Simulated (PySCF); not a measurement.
PySCF was given this input:
```python
from pyscf import gto, scf

mol = gto.Mole()
mol.atom = '''
    C     1.49202579    1.21349012   -0.64470143
    C     0.79342459   -0.05676484   -0.21146057
    C     1.32126196   -1.26917907   -0.93992452
    O     1.20805843   -0.24802578    1.26640390
    B     0.08172798    0.01706875    1.77838249
    O    -1.08704255    0.27329974    1.36687474
    C    -0.80952369    0.05340257   -0.13885228
    C    -1.54379516   -1.22430206   -0.48178847
    C    -1.40301144    1.25210583   -0.83892589
    H     2.56542186    1.08621440   -0.52444815
    H     1.18631217    2.06958749   -0.04996221
    H     1.28877669    1.41363096   -1.69324165
    H     0.93776721   -2.19915933   -0.53375553
    H     2.40548611   -1.28784483   -0.86298552
    H     1.05365341   -1.20402808   -1.99174852
    H    -2.60175074   -1.09380162   -0.26606015
    H    -1.43738874   -1.44466833   -1.54052334
    H    -1.18407259   -2.06911976    0.09869495
    H    -0.98470160    2.18935716   -0.48752644
    H    -1.23293681    1.16658505   -1.90941809
    H    -2.47562624    1.27319618   -0.66324802
'''
mol.basis = 'sto-3g'
mol.charge = 1
mol.verbose = 4
mol.build()

mf = scf.RHF(mol)
mf.kernel()
```

**Question.** What is the computed number of basis functions (PySCF with HF/STO-3G)?

**Answer.** 57

**Question.** Give the nuclear repulsion energy at the level HF/STO-3G.

**Answer.** 487.0057 Eh

**Question.** What Mulliken (on the basis functions themselves) charges in atom order does HF/STO-3G give?

**Answer.** C1 -0.20, C2 0.16, C3 -0.19, O4 -0.27, B5 0.76, O6 -0.27, C7 0.16, C8 -0.20, C9 -0.19, H10 0.11, H11 0.09, H12 0.11, H13 0.10, H14 0.11, H15 0.10, H16 0.11, H17 0.11, H18 0.09, H19 0.10, H20 0.10, H21 0.11

**Question.** What is the computed HOMO energy (HF/STO-3G)?

**Answer.** -16.10 eV

**Question.** Predict the HOMO-LUMO gap from HF/STO-3G.

**Answer.** 13.88 eV

**Question.** Predict the total energy from HF/STO-3G.

**Answer.** -403.3721 Eh
